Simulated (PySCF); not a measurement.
B(Cl)(OH)2(NH3) (BClH5NO2), SMILES N.OB(O)Cl (of its parts, which are bonded in the computed structure), neutral, multiplicity 1. Atoms are numbered in the order given.

```xyz
10

B     -0.1465    -0.4011     0.0477
Cl    -0.0487     1.5159     0.2237
O      0.1024    -1.0352     1.2812
H      0.3146    -0.3895     1.9634
O     -1.2210    -0.8823    -0.7175
H     -1.9896    -1.0241    -0.1537
N      1.1398    -0.6830    -0.9706
H      1.2892    -1.6925    -1.0526
H      1.9884    -0.2366    -0.6185
H      0.9274    -0.3012    -1.8952
```
Charge 0, spin multiplicity 1.

Coordinates come from a B3LYP-D3(BJ)/def2-SVP optimisation. The structure was generated by enumeration; whether it is a known compound was not checked. The values are those of a single conformer.

Two levels are set side by side: PBE/pcSseg-1 (PySCF) and PBE0/pcSseg-1 (PySCF). GIAO shifts against BF3 (¹¹B), H2O (¹⁷O), HCl (³⁵Cl), NH3 (¹⁵N), TMS (¹H) at the same level; non-relativistic, no solvent, atoms listed together averaged. Without spin–orbit terms, shifts of atoms bonded to Cl or Br come out too high at both levels. Differences are taken from unrounded values.

```csv
quantity,PBE
δ(¹¹B) of B1 (ppm),-8.8
δ(³⁵Cl) of Cl2 (ppm),69.7
"δ(¹H) of H4, H6 (ppm)",1.54
δ(¹⁵N) of N7 (ppm),78.3
```

**Question.** These are the PBE values. What does PBE0 give? (The exact figures need the calculation; the answer reports its results.)

**Answer.** 
```tsv
quantity	PBE0	PBE minus PBE0
δ(¹¹B) of B1 (ppm)	-9.4	0.6
δ(³⁵Cl) of Cl2 (ppm)	60.3	9.4
δ(¹H) of H4, H6 (ppm)	1.66	-0.12
δ(¹⁵N) of N7 (ppm)	73.0	5.3
```

Rough cost on one machine, each run with all the roots and properties that it gave: PBE0 against PBE within a factor of 2.
